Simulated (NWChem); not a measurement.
|  | SMILES | formula | geometry optimised at |
|---|---|---|---|
| A | [NH2][Ta]([NH2])(=[O])[F] | TaN2H4OF | PBE0/def2-SVP |
| B | [F][Ta]([Cl])([F])([F])[F] | TaClF4 | PBE0/def2-SVP |
| C | N[SiH2][SiH2]N | Si2N2H8 | PBE0/def2-SVP |
| D | [F][Ta](=[S])([F])[OH] | TaHSOF2 | PBE0/def2-SVP |

Question: Rank by dipole moment, lowest first, as NWChem gives it at M06/def2-SVP; def2 core potentials past Kr. Flexible species stand in one conformer each, which need not be the lowest.

Answer: B (1.64 D), C (2.00 D), D (2.77 D), A (4.43 D)
